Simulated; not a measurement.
Exchange energies: the exact (Fock) value of the Kohn-Sham orbitals and density-functional approximations, as 100 (|E| - |E exact|)/|E exact|, negative where the magnitude is too small. Species: Re [Xe] 4f14 5d5 6s2; As3+ [Ar] 3d10 4s2; Sb [Kr] 4d10 5s2 5p3; Bi [Hg] 6p3; C2+ [He] 2s2. All-electron calculation, non-relativistic Kohn-Sham, exchange-only PBE, spin-polarised, spherical densities, point nucleus. Program: a radial shooting solver on a logarithmic mesh with Libxc functionals. Every spin shell is full or empty, so the densities are truly spherical. Functionals are evaluated on that one density, not self-consistently.

functional             Re      As3+        Sb        Bi       C2+
exact (hartree)  -309.859  -80.4494  -163.701  -366.068  -4.30142
LDA                 -3.81     -5.63     -4.82     -3.75    -12.83
PBE                 -0.23     -0.26     -0.43     -0.36     -0.93
PBEsol              -1.74     -2.47     -2.26     -1.79     -5.26
revPBE              -0.14     -0.06     -0.30     -0.28     +0.29
RPBE                -0.11     +0.02     -0.24     -0.24     +0.63
AM05                -3.60     -5.13     -4.50     -3.57    -10.12
SOGGA               -1.74     -2.48     -2.27     -1.79     -5.40
EV93                -0.38     +0.27     -0.32     -0.54     +4.66
APBE                +0.37     +0.61     +0.30     +0.22     +0.64
revTPSS             -0.80     -0.65     -0.93     -0.91     +0.30
SCAN                +0.15     +0.33     +0.16     +0.04     -0.31

Cost: 5 timed runs behind this took 0.05 to 0.23 s of wall time each (median 0.16 s), on one thread (processor not recorded).
